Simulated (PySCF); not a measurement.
Compound: C₆H₉O (doublet state).
Structure used (GFN2-xTB), in Å, numbered top down from 1:
```xyz
16
C6H9O angstrom
C      3.181    0.132    0.439
O      2.008    0.755   -0.045
C      0.892    0.511    0.649
C     -0.334    0.208    0.354
C     -1.598    0.107    1.170
C     -2.364   -0.300   -0.102
C     -1.072   -0.221   -0.925
H      3.076   -0.957    0.445
H      3.415    0.472    1.454
H      3.984    0.421   -0.237
H     -1.918    1.046    1.621
H     -1.566   -0.658    1.945
H     -2.808   -1.292   -0.059
H     -3.125    0.414   -0.407
H     -0.724   -1.166   -1.340
H     -1.056    0.539   -1.705
```

The hyperfine couplings belong to this conformer and change with its torsions.

As a line formula: `CO[C]=C1CCC1` [radical].

Computed with UKS B3LYP, pcH-1 on C H O, non-relativistic, mean-field spin-orbit, GIAO (PySCF). Geometry: GFN2-xTB, one conformer, isolated molecule. The geometry wasn't refined by DFT: couplings that depend on bond lengths, twists or pyramidal angles can differ widely from those at the functional's own minimum.

Q: Count the α and β electrons and give S(S+1).

A: Nα = 27, Nβ = 26 (53 in all), and S(S+1) = 0.75 for S = 1/2.

Mulliken spin populations, one withheld:

```tsv
atom	bound to	population
C1	O2, H8, H9, H10	-0.0056
O2	C1, C3	+0.1169
C3	O2, C4	+0.8555
C4	C3, C5, C7	?
C5	C4, C6, H11, H12	+0.0271
C6	C5, C7, H13, H14	-0.0022
C7	C6, C4, H15, H16	+0.0933
H8	C1	+0.0019
H9	C1	+0.0198
H10	C1	-0.0001
H11	C5	-0.0021
H12	C5	+0.0041
H13	C6	+0.0002
H14	C6	+0.0002
H15	C7	-0.0069
H16	C7	-0.0027
```

Q: What does C4 hold?

A: The populations add up to Nα − Nβ = 1, and the others sum to 1.0994, so C4 holds -0.099.

Q: Sum the populations by element and by sign.

A: Carbon +0.87, oxygen +0.12, hydrogen +0.01. The positive populations sum to 1.12, the negative ones to -0.12.

Q: With ⟨S²⟩ = 0.7566, find the sum of squared α–β overlaps and estimate the admixture of higher spin.

A: Σ|⟨iα|jβ⟩|² over occupied orbitals = Nβ − [⟨S²⟩ − S(S+1)] = 26 − 0.0066 = 25.9934. If the quartet state (S + 1) were the only admixture, its weight would be 0.0066/(2S + 2) = 0.22 %. For Kohn–Sham this describes the determinant of the orbitals, not the true wave function.

Q: What Fermi-contact NMR shifts do the couplings of C1, C4, C5, C6, C7, H8/H9/H10, H11/H12 imply at 250 K (Curie law, g = gₑ)?

A: δ = a_FC·h·gₑ μB S(S+1)/(3 g_N μN kT), with k/h = 20836.6 MHz/K:

```
   nuclei  isotope  a_FC (MHz)     g_N  contact shift (ppm)
       C1      13C       15.25  1.4048                +1916
       C4      13C       56.74  1.4048                +7127
       C5      13C       40.11  1.4048                +5038
       C6      13C       -3.40  1.4048                 -427
       C7      13C       58.71  1.4048                +7374
H8/H9/H10       1H        4.60  5.5857                 +145
  H11/H12       1H       -5.52  5.5857                 -174
```

All at the stated temperature. Entries for several nuclei are means.

Class means assume fast exchange of nuclei equivalent by connectivity; if that motion is slow, each nucleus keeps its own coupling. The three 1H nuclei of mean +4.6 MHz run from -2.3 to 8.4 MHz in the frozen geometry. The 1H value of -5.5 MHz is a mean of couplings from -8.8 to -2.2 MHz in this one geometry, not an average over conformers.

Cost: the PySCF run behind this (16 atoms in its input) took 50 s (wall time) on one thread of Arm Neoverse V2, with a peak memory of 0.97 GiB. The host was shared with other jobs, which can slow a run.
